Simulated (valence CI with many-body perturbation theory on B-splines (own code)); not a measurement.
**Hyperfine factors and g values of Sg⁵⁵⁺**

Computed by configuration interaction combined with many-body perturbation theory (CI+MBPT): five valence electrons over a frozen Dirac-Fock core [Kr] 4d10, radial functions for each j: 7 s, 7 p, 7 d, 7 f, 4 g, 2 h, with the one-electron correlation potential Σ1 (screened to all orders), the two-electron term Σ2, the three-electron term Σ3, Breit, model QED; selected single and double excitations, second order for the rest, scaled by the run's own slope (own B-spline code, finite nucleus).

No measured spectrum was set against this ion. As an estimate, large intervals hold to a few tenths of a per cent, small ones and those within an open d or f shell to about a per cent. Among the levels kept, up to 920 cm⁻¹ of a level comes from second order outside the variational space, and about a tenth of that is noise between levels of different J, which matters for small intervals. Only levels of the ground parity were solved; by the run's estimate the other parity begins above the list, which can be wrong where configurations are misplaced. The start configuration was taken from a lighter ion of the sequence.

A/g_I is the dipole constant over the nuclear g factor μ/I (μ in nuclear magnetons, uniformly magnetised nucleus), B/Q the quadrupole constant per barn. Both hold the static response of the core; the bare values leave it out. Large factors of s and p1/2 electrons are usually good to 5 to 10 %; those of open d and f shells near neutrality can be off by tens of per cent, and small factors of p3/2, d and f electrons come from cancelling terms and can be off by a factor of two or in sign, in half-filled shells by more. B is blank for J = 1/2, where it vanishes, and for nearly pure S terms. Energies count from the lowest level.

Levels are named by their leading jj configuration (3d3/2^4 stands for four electrons in 3d with j = 3/2), which in mixed levels can hold well under half, so a name can repeat and another be missing. Letters in brackets count levels of one name in rising energy.

```tsv
Level	E (cm⁻¹)	g	A/g_I (MHz)	A/g_I bare	B/Q (MHz/b)	B/Q bare
(4f5/2^5) J=5/2	0	0.770	23700	22900	-24500	-22300
(4f5/2^4 4f7/2) J=7/2 [a]	216420	0.982	16000	16300	-20300	-18500
(4f5/2^4 4f7/2) J=5/2 [a]	229580	0.908	19300	19300	-14600	-13100
(4f5/2^4 4f7/2) J=3/2 [a]	237760	0.831	23100	22900	-7400	-6480
(4f5/2^4 4f7/2) J=1/2	256750	-0.018	53000	48600		
(4f5/2^4 4f7/2) J=15/2	262620	0.986	16900	17400	6030	4800
(4f5/2^4 4f7/2) J=9/2 [a]	272600	0.999	16100	16600	-8160	-7570
(4f5/2^4 4f7/2) J=11/2 [a]	285520	0.993	16600	17100	-482	-682
(4f5/2^4 4f7/2) J=13/2	291660	0.985	16900	17400	-1070	-1350
(4f5/2^4 4f7/2) J=7/2 [b]	309170	1.047	14600	15400	1770	1530
(4f5/2^4 4f7/2) J=9/2 [b]	333850	1.053	14800	15600	16800	15000
(4f5/2^4 4f7/2) J=5/2 [b]	351670	1.214	9190	10800	4470	3850
(4f5/2^4 4f7/2) J=11/2 [b]	364360	1.078	14300	15400	32700	29100
(4f5/2^4 4f7/2) J=3/2 [b]	373220	1.461	-375	2340	14200	12600
(4f5/2^3 4f7/2^2) J=9/2 [a]	465010	1.041	13500	14000	-16200	-14700
(4f5/2^4 4f7/2) J=7/2 [c]	472760	1.230	9060	10900	35700	31800
(4f5/2^3 4f7/2^2) J=5/2 [a]	476150	0.917	19300	19400	-16200	-14600
(4f5/2^3 4f7/2^2) J=15/2 [a]	484670	1.049	14700	15500	-3300	-3440
(4f5/2^3 4f7/2^2) J=7/2 [a]	487810	1.065	12400	13000	-232	-203
(4f5/2^3 4f7/2^2) J=3/2 [a]	489110	0.772	23800	23100	429	272
(4f5/2^3 4f7/2^2) J=11/2 [a]	490280	1.044	14100	14800	-11000	-10000
(4f5/2^3 4f7/2^2) J=1/2 [a]	492770	0.178	50400	47800		
(4f5/2^3 4f7/2^2) J=13/2 [a]	497620	1.044	14600	15300	-7770	-7240
(4f5/2^3 4f7/2^2) J=17/2 [a]	501640	1.016	15500	16000	15100	13300
(4f5/2^3 4f7/2^2) J=5/2 [b]	514640	1.163	9050	10100	1420	1360
(4f5/2^3 4f7/2^2) J=7/2 [b]	521710	0.976	17600	18100	-2210	-2010
(4f5/2^3 4f7/2^2) J=9/2 [b]	525520	1.079	13000	13800	13500	12000
(4f5/2^3 4f7/2^2) J=15/2 [b]	532250	1.002	15900	16400	2970	2630
(4f5/2^3 4f7/2^2) J=19/2	534510	1.023	15500	16100	23600	20800
(4f5/2^3 4f7/2^2) J=21/2	534650	1.025	15600	16200	31300	27700
(4f5/2^3 4f7/2^2) J=3/2 [b]	535740	1.591	-8370	-5640	9900	8800
(4f5/2^3 4f7/2^2) J=9/2 [c]	536970	1.034	15000	15600	-644	-636
(4f5/2^3 4f7/2^2) J=17/2 [b]	541550	0.995	16500	17000	-288	-245
(4f5/2^3 4f7/2^2) J=11/2 [b]	542620	1.003	16300	16900	-1390	-1330
(4f5/2^3 4f7/2^2) J=13/2 [b]	543480	1.000	16700	17300	327	245
(4f5/2^3 4f7/2^2) J=13/2 [c]	549910	1.010	15600	16100	423	384
(4f5/2^3 4f7/2^2) J=9/2 [d]	559410	1.042	15100	15900	2220	1900
(4f5/2^3 4f7/2^2) J=11/2 [c]	559570	1.124	11600	12600	27100	24100
(4f5/2^3 4f7/2^2) J=5/2 [c]	564800	0.848	22000	21900	11700	10400
(4f5/2^3 4f7/2^2) J=15/2 [c]	575620	1.061	14100	14900	9120	7750
```

Run time: the run behind this took 6 min of wall time on one thread of Intel Xeon at 2.3 GHz. The host was shared with other jobs, which can slow a run.
